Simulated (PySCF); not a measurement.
Isomers of C5H6. Isolated molecules, 0 K electronic values unless said otherwise. One relaxed conformer stands for each flexible species; it need not be the lowest. Strings in code marks are SMILES.

The LUMO from two functionals at the same geometries (B3LYP-D3(BJ)/def2-TZVP), both in PySCF: PBE-D3(BJ)/def2-TZVP and B3LYP-D3(BJ)/def2-TZVP. B3LYP has the VWN-RPA correlation part, as in Gaussian. 

```tsv
species	PBE-D3(BJ)/def2-TZVP (eV)
`CC=C=C=C`	-2.18
`C=C1C=CC1`	-1.60
`C1=C(C=C1)C`	-2.31
`C(=C)=CC=C`	-1.63
`C1=CC1C=C` (C–C–C–C torsion 150°)	-1.37
`C=C1CC1=C`	-2.17
`C1=CC=CC1`	-1.44
`C1=CC1=CC`	-1.56
`CC(C#C)=C`	-1.70
`C#CCC=C`	-0.99
```

### Question
What does B3LYP-D3(BJ)/def2-TZVP give for each?

### Answer

- `CC=C=C=C`: -1.52
- `C=C1C=CC1`: -0.84
- `C1=C(C=C1)C`: -1.52
- `C(=C)=CC=C`: -0.91
- `C1=CC1C=C` (C–C–C–C torsion 150°): -0.58
- `C=C1CC1=C`: -1.47
- `C1=CC=CC1`: -0.71
- `C1=CC1=CC`: -0.72
- `CC(C#C)=C`: -0.96
- `C#CCC=C`: -0.18
Over these rows, drawn at random from the members with no instability flagged (it was tested for open shells, ions and some series alone), PBE minus B3LYP-D3(BJ): mean -0.75 eV, from -0.84 eV to -0.66 eV.
